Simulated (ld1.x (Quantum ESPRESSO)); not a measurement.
# Logarithmic derivatives: Au (Z = 79), TM

gold, norm-conserving Troullier–Martins (Kleinman–Bylander form), made with ld1.x (Quantum ESPRESSO) 7.5 (revPBE, scalar-relativistic). Core [Xe], reference 4f14 5d9 6s2 6p0. Waves: 6s (bound): rc 2.25 bohr; 5d (bound): rc 1.80 bohr; 4f (bound): rc 0.65 bohr; 6p (bound, empty): rc 3.35 bohr. Local part: the p channel. Core correction: none.

The phase is arctan(r·u′/u) with u = r·R(r), unwrapped; energies in Ry, scanned from -8 to 5 Ry. A pole is an energy at which the radial function vanishes at the test radius. The pseudo phase is shifted by a multiple of π to meet the all-electron one at the reference energy, and phase errors are pseudo minus all-electron; the curves can meet again beyond the range given. Levels narrower than the energy grid can be missing from the lists of poles.

```json
{"channel": "s", "radius (bohr)": "3.67", "reference energy (Ry)": "-0.48", "poles, all-electron": "-0.11, 3.75", "poles, pseudo": "-0.12, 2.31", "unbroken range about the reference energy with phases within 0.05 rad": "below 0.8", "phase error 1 Ry above the reference energy (rad)": "-0.018"}
{"channel": "p", "radius (bohr)": "3.67", "reference energy (Ry)": "-0.08", "poles, all-electron": "-4.58, 0.81, 4.98", "poles, pseudo": "0.78, 4.05", "unbroken range about the reference energy with phases within 0.05 rad": "-4.6 to 1.6", "phase error 1 Ry above the reference energy (rad)": "-0.010"}
{"channel": "d", "radius (bohr)": "3.67", "reference energy (Ry)": "-0.65", "poles, all-electron": "-0.61, 2.37", "poles, pseudo": "-0.61, 2.82", "unbroken range about the reference energy with phases within 0.05 rad": "below 0.4", "phase error 1 Ry above the reference energy (rad)": "+0.036"}
{"channel": "f", "radius (bohr)": "3.67", "reference energy (Ry)": "-6.18", "poles, all-electron": "2.11", "poles, pseudo": "2.88", "unbroken range about the reference energy with phases within 0.05 rad": "below 0.6", "phase error 1 Ry above the reference energy (rad)": "-0.000"}
```

A Bessel basis up to 400 Ry misses an occupied level by 1.75 Ry, so cutoffs and ghosts were not judged.

Phases in the p channel:

```tsv
E (Ry)	all-electron	pseudo
-8.00	1.473	-1.669
-7.76	1.472	-1.670
-7.52	1.470	-1.672
-7.28	1.468	-1.673
-7.04	1.466	-1.675
-6.80	1.464	-1.677
-6.56	1.462	-1.679
-6.32	1.460	-1.681
-6.08	1.458	-1.683
-5.84	1.456	-1.686
-5.60	1.453	-1.688
-5.36	1.450	-1.691
-5.12	1.447	-1.694
-4.88	1.444	-1.697
-4.64	1.439	-1.701
-4.40	-1.704	-1.704
-4.16	-1.708	-1.709
-3.92	-1.713	-1.713
-3.68	-1.718	-1.718
-3.44	-1.723	-1.724
-3.20	-1.730	-1.730
-2.96	-1.736	-1.737
-2.72	-1.744	-1.745
-2.48	-1.754	-1.754
-2.24	-1.765	-1.765
-2.00	-1.778	-1.779
-1.76	-1.794	-1.795
-1.52	-1.816	-1.816
-1.28	-1.844	-1.845
-1.04	-1.884	-1.885
-0.80	-1.948	-1.949
-0.56	-2.066	-2.068
-0.32	-2.354	-2.355
-0.08	-3.288	-3.288
0.16	-4.235	-4.237
0.40	-4.531	-4.535
0.64	-4.657	-4.663
0.88	-4.733	-4.742
1.12	-4.790	-4.804
1.36	-4.842	-4.866
1.60	-4.901	-4.944
1.84	-4.977	-5.069
2.08	-5.100	-5.352
2.32	-5.354	-6.255
2.56	-6.037	-7.234
2.80	-7.007	-7.542
3.04	-7.416	-7.668
3.28	-7.582	-7.738
3.52	-7.669	-7.785
3.76	-7.724	-7.819
4.00	-7.762	-7.848
4.24	-7.791	-7.875
4.48	-7.815	-7.901
4.72	-7.835	-7.929
4.96	-7.853	-7.962
```

Time and hardware: the calculation behind this took 2.5 s on one thread (processor not recorded).
